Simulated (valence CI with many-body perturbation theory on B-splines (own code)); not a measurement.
## Lv LI in brief

Calculated by valence CI with perturbative core correlation (CI+MBPT): six valence electrons over a frozen Dirac-Fock core [Kr] 4d10 4f14, radial functions for each j: 9 s, 9 p, 8 d, 6 f, 3 g, 1 h, with the one-electron correlation potential Σ1 (screened to all orders), the two-electron term Σ2, the three-electron term Σ3, Breit, model QED; selected single and double excitations, second order for the rest, scaled by the run's own slope (own B-spline code, finite nucleus).

The last digits are not significant, and no measured levels were compared; by estimate large intervals hold to a few tenths of a per cent, small ones and those within an open d or f shell to about a per cent. The list stops below the first excitations out of the core. The start configuration was taken from a lighter ion of the sequence.

Levels are named by their leading jj configuration (3d3/2^4 stands for four electrons in 3d with j = 3/2), which in mixed levels can hold well under half, so a name can repeat and another be missing.

Rates and lifetimes use the calculated energies. Strong lines usually hold to 10 to 20 %, long lifetimes can be off by a factor of two.

(1) What is the ground level?

(2) Where does the other parity begin?

(3) How well does LS coupling describe the low levels?

(4) Name the longest-lived excited levels whose lifetime is computed, and their main decay.

(5) Among levels below 400.66 eV, which E1 lines absorb most strongly from the ground level?

(6) What are the static dipole polarisabilities of the lowest levels?

(7) What is the ionisation energy?

Results:

(1) (5s^2 5p1/2^2 5p3/2^2) J=2, composition 67 % 5s2 5p4 3P + 32 % 5s2 5p4 1D, g = 1.332.

(2) At (5s^2 5p1/2^2 5p3/2 5d3/2) J=2, 181.73 eV.

(3) Among the lowest 14 levels the leading LS term, summed over configurations, holds 52 % on average. For single configurations the figures are 52 % in LS and 99 % in jj coupling. Terms mix most in the J = 3 level at 185.60 eV, where the leading one holds 28 %.

(4) (5s^2 5p1/2^2 5p3/2 5d3/2) J=0 at 184.19 eV lives 55.2 s, mostly by E2 to (5s^2 5p1/2^2 5p3/2 5d3/2) J=2; (5s^2 5p1/2^2 5p3/2^2) J=0 at 8.30 eV lives 158 ms, mostly by E2 to (5s^2 5p1/2^2 5p3/2^2) J=2; (5s^2 5p1/2^2 5p3/2 5d5/2) J=4 at 237.18 eV lives 1.17 μs, mostly by M1 to (5s^2 5p1/2^2 5p3/2 5d3/2) J=3.

(5) to (5s^2 5p1/2^2 5p3/2 5d5/2) J=3 at 4.941 nm, f = 0.977; to (5s^2 5p1/2^2 5p3/2 5d5/2) J=2 at 5.128 nm, f = 0.272; to (5s^2 5p1/2^2 5p3/2 5d3/2) J=1 at 6.689 nm, f = 0.0311.

(6) (5s^2 5p1/2^2 5p3/2^2) J=2 0.0352; (5s^2 5p1/2^2 5p3/2^2) J=0 0.0352 bohr³, of which the core gives 0.00639.

(7) 2224.7 eV.

The run behind this needed 9.1 min (wall time) on one thread of Intel Xeon at 2.3 GHz. The host was shared with other jobs, which can slow a run.
